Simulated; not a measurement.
`C[O][W]([NH2])(=[O])=[S]` + CH₄ → `[CH3][W]([NH2])(=[O])=[S]` + CH₃OH  (formal exchange of groups at a W–O bond)

Computed with an electronic-structure code on PBE0-D4/def2-TZVP structures; ΔE is electronic, products minus reactants. CCSD(T)/CBS is the MP2 limit (def2-TZVPP, def2-QZVPP) plus CCSD(T) − MP2 in def2-TZVPP, frozen cores. This one scheme is used for every species. Functionals use def2-TZVPP. Elements past krypton have def2 core potentials. For W outer-core shells are correlated without core-valence functions, which leaves a few kJ/mol of doubt a bond. Each species was taken in one conformer, which may not be the lowest.

`C[O][W]([NH2])(=[O])=[S]`:

```xyz
11

C     1.060   -0.268   -1.775
O    -0.106   -0.361   -0.993
W    -0.884    0.474    0.474
N    -0.551   -0.526    2.095
O    -2.569    0.520    0.240
S    -0.037    2.431    0.691
H     1.487    0.736   -1.712
H     1.796   -0.997   -1.424
H     0.804   -0.493   -2.813
H    -1.235   -1.141    2.510
H     0.237   -0.374    2.706
```

CH₄:

Cartesian coordinates in Å:
```
C 0.000 0.000 0.000
H -1.028 -0.184 0.309
H 0.355 0.926 0.451
H 0.043 0.085 -1.086
H 0.631 -0.827 0.325
```

`[CH3][W]([NH2])(=[O])=[S]`:

Cartesian coordinates in Å:
```
C 0.131 0.577 1.441
W -0.403 0.322 -0.585
N 0.313 -1.374 -1.158
O -2.101 0.316 -0.588
S 0.450 1.979 -1.636
H -0.278 1.518 1.818
H -0.277 -0.246 2.034
H 1.218 0.599 1.550
H 1.191 -1.477 -1.647
H -0.244 -2.214 -1.229
```

CH₃OH:

Cartesian coordinates in Å:
```
C -0.164 -0.313 0.044
O 0.820 0.581 -0.422
H 0.096 -1.301 -0.337
H -1.167 -0.060 -0.323
H -0.195 -0.367 1.139
H 0.610 1.460 -0.101
```

| species | PBE0 energy (Eh) |
| --- | --- |
| `C[O][W]([NH2])(=[O])=[S]` | -711.48712 |
| CH₄ | -40.47541 |
| `[CH3][W]([NH2])(=[O])=[S]` | -636.27872 |
| CH₃OH | -115.63988 |

Q: Work out ΔE.

A: ΔE = (-636.27872) + (-115.63988) − (-711.48712) − (-40.47541) = 0.04393 Eh = +1.20 eV. CCSD(T)/CBS gives +1.18 eV.

Largest T1 diagnostic among the species: 0.022, so the coupled-cluster value is less sure than usual.

From r2SCAN to r2SCAN0 (25 % exact exchange), in def2-TZVPP and without D4, ΔE moves by −0.07 eV. Leaving LDA and LC-ωPBE aside and taking each functional with its dispersion term where it has one, the values, not all of them listed here, spread over 0.15 eV, from HSE06-D4 to B97M-V. At CCSD(T), def2-SVP lies +0.14 eV from the extrapolated value and def2-TZVPP +0.02 eV.

Wall times of runs on species here (5 to 11 atoms): CCSD(T)/def2-SVP single point (4 runs), 0.2 to 12 s each on 2 to 4 threads, plus one NVIDIA H100 GPU for one of the runs; B97M-V/def2-TZVPP single point (4 runs), 1 to 9.5 s each on 2 to 4 threads, plus one NVIDIA H100 GPU for one of the runs; MP2/def2-QZVPP single point (2 runs), 4.3 to 22 s each on 2 to 4 threads, plus one NVIDIA H100 GPU for one of the runs; PBE0-D4/def2-TZVP vibrational analysis (4 runs), 1.7 s to 2.4 min each on 2 to 4 threads, plus one NVIDIA H100 GPU for one of the runs. They ran on AMD EPYC 7R13 or Arm Neoverse V2 (where recorded). Some hosts and some GPUs were shared, so the times are rough. The program was a development build.
